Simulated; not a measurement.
`C#CCOC` + SiH₄ → `C#CC[SiH3]` + CH₃OH  (formal exchange of groups at a C–O bond)

Isolated molecules relaxed with PBE0-D4/def2-TZVP; ΔE leaves out vibrations. CBS: MP2 limit from def2 TZ/QZ plus the TZ coupled-cluster correction, frozen cores. This one scheme is used for every species. DFT in def2-TZVPP. Each species was taken in one conformer, which may not be the lowest.

| level | ΔE (kJ/mol) | difference from CCSD(T)/CBS |
| --- | --- | --- |
| r2SCAN-D4 | -79.1 | 2.6 |
| r2SCANh-D4 | -80.4 | 1.3 |
| BHLYP-D4 | -76.8 | 4.9 |
| ωB97X-V | -74.4 | 7.3 |
| PBE | -77.4 | 4.3 |
| r2SCAN | -79.0 | 2.7 |
| PBE0 | -80.5 | 1.2 |
| r2SCANh | -80.2 | 1.5 |
| CAM-B3LYP | -71.7 | 10.0 |
| CCSD/def2-TZVPP | -76.2 | 5.5 |
| CCSD(T)/CBS | -81.7 | 0 |

Problem. What do rigid-rotor, harmonic-oscillator terms from PBE0-D4/def2-TZVP frequencies (298.15 K, 1 bar) make of the CCSD(T)/CBS value? (Best estimate.)

Solution. Computed: ΔZPE = +5.6 kJ/mol, ΔH = -76.0 kJ/mol, ΔS = 28 J/(mol·K), ΔG = -84.3 kJ/mol.

Largest T1 diagnostic among the species: 0.012.

From PBE to PBE0 (25 % exact exchange), in def2-TZVPP and without D4, ΔE moves by −3.1 kJ/mol. At CCSD(T), def2-SVP lies +23.3 kJ/mol from the extrapolated value and def2-TZVPP +5.6 kJ/mol.

CCSD(T)/CBS has its own doubt, a few kJ/mol and more with outer-core shells, so smaller differences from it don't rank the levels.

Wall-clock times of runs on species here (5 to 11 atoms): CCSD(T)/def2-SVP single point (4 runs), 0.15 to 4.1 s each; PBE0-D4/def2-TZVP vibrational analysis (4 runs), 9 s to 1.9 min each. They ran on 2 to 4 threads of AMD EPYC 9R14 or Arm Neoverse V1 (where recorded). Some hosts were shared, so the times are rough. The program was a development build.
